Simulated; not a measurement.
Relaxation path of C2H6OSi2 (intended: SMILES C1=C[SiH2][SiH2]O1) (flat 2D drawing with 0.05 A of noise). Method: PBE0/def2-TZVP, restricted.

SMILES: C1=C[SiH2][SiH2]O1
```xyz
11

C      1.6596    -0.9229    -0.0027
C      1.2193     0.7482    -0.0213
Si    -0.4289     0.8383    -0.0263
Si    -1.0343    -0.7574    -0.0398
O      0.2740    -1.7209    -0.0132
H      2.6481    -1.3762     0.0679
H      1.9604     1.4064     0.0339
H     -1.7848     1.3051    -0.0043
H     -0.2033     2.3355     0.0272
H     -1.9519    -1.9249     0.0235
H     -2.3582     0.0688    -0.0448
```
Charge 0, spin multiplicity 1.

Energy above the end point at the optimiser's evaluations (trial steps that it rejected included):

```json
[
 {"evaluation": "1", "kcal/mol": "296.18"},
 {"evaluation": "2", "kcal/mol": "136.02"},
 {"evaluation": "3", "kcal/mol": "71.80"},
 {"evaluation": "4", "kcal/mol": "40.75"},
 {"evaluation": "5", "kcal/mol": "30.50"},
 {"evaluation": "6", "kcal/mol": "11.86"},
 {"evaluation": "7", "kcal/mol": "5.94"},
 {"evaluation": "8", "kcal/mol": "2.90"},
 {"evaluation": "9", "kcal/mol": "1.17"},
 {"evaluation": "10", "kcal/mol": "0.39"},
 {"evaluation": "11", "kcal/mol": "0.29"},
 {"evaluation": "12", "kcal/mol": "0.08"},
 {"evaluation": "13", "kcal/mol": "0.06"},
 {"evaluation": "14", "kcal/mol": "0.01"},
 {"evaluation": "15", "kcal/mol": "0.00"},
 {"evaluation": "16", "kcal/mol": "0.00"},
 {"evaluation": "17", "kcal/mol": "0.00"},
 {"evaluation": "18", "kcal/mol": "0.00"},
 {"evaluation": "19", "kcal/mol": "0.00"}
]
```

Distances along the way (Å):

```
evaluation  H8–H10  Si3–H8  Si4–H11  H8–H11
----------  ------  ------  -------  ------
1             3.23    1.43     1.56    1.36
4             3.00    1.83     2.02    0.90
8             2.87    2.66     2.72    0.76
11            2.95    3.32     3.03    0.75
15            3.03    3.50     3.18    0.75
19            3.03    3.56     3.20    0.75
```

Outcome: it ends as a complex of C2H4OSi2 + H2 (closest contact H8···H10 3.0 Å), SMILES [H][H].c1c[siH][siH]o1; minimum of the loosely bound pieces (C1). Distances between the pieces and their soft modes are only loosely converged. Another start of this set ends 51.4 kcal/mol lower at this level (the intended structure, SMILES C1=C[SiH2][SiH2]O1; Cs).
